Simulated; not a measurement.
CH₄BClO₂. The species carries charge 0 and has multiplicity 1. The bonds changed during the relaxation, so this is another structure than the one it started from.

| atom | x (Å) | y (Å) | z (Å) |
| --- | --- | --- | --- |
| B1 | -0.025 | 1.272 | 0.217 |
| C2 | -0.167 | -0.272 | -0.135 |
| O3 | 0.306 | -0.743 | -1.248 |
| O4 | -0.698 | -1.097 | 0.715 |
| Cl5 | 1.672 | 1.057 | 1.046 |
| H6 | -0.857 | 1.602 | 1.016 |
| H7 | 0.064 | 1.927 | -0.785 |
| H8 | 0.312 | -1.711 | -1.311 |
| H9 | -0.607 | -2.035 | 0.485 |

Question: What are the harmonic wavenumbers in cm⁻¹ at PBE0-D4/def2-TZVP (finite differences of forces, unscaled)? (Estimate.)

Answer: The calculation gave: 99, 130, 343, 475, 530, 567, 634, 715, 807, 810, 900, 1046, 1161, 1184, 1207, 1486, 1507, 2538, 2605, 3721, 3723.

Question: Is this a minimum?

Answer: Yes, all 21 modes are real.

Question: Give the ideal-gas thermochemistry at 298.15 K and 1 bar (rigid rotor, harmonic oscillator; point group Cs, symmetry number 1).

Answer: Zero-point energy 156.6 kJ/mol; H(298) − E = 174.3 kJ/mol; entropy 322.0 J/(mol·K), of which translation 165.6, rotation 110.8, vibration 45.6; G(298) − E = 78.3 kJ/mol. Modes under 100 cm⁻¹ are hindered rotations or soft bends, so the harmonic entropy is rough.

Question: And at 400, 500, 600, 800 and 1000 K?

Answer: 
```csv
T (K),H − E (kJ/mol),S (J/mol/K),G − E (kJ/mol)
400,184.6,351.5,44.0
500,196.4,377.7,7.5
600,209.5,401.7,-31.5
800,238.7,443.6,-116.1
1000,270.8,479.2,-208.5
```

Wall-clock times of runs on this molecule (9 atoms): PBE0-D4/def2-TZVP relaxation, 42 s; PBE0-D4/def2-TZVP vibrational analysis, 3.3 min. They ran on 2 threads of Arm Neoverse V1. The hosts were shared, and the program was a development build.
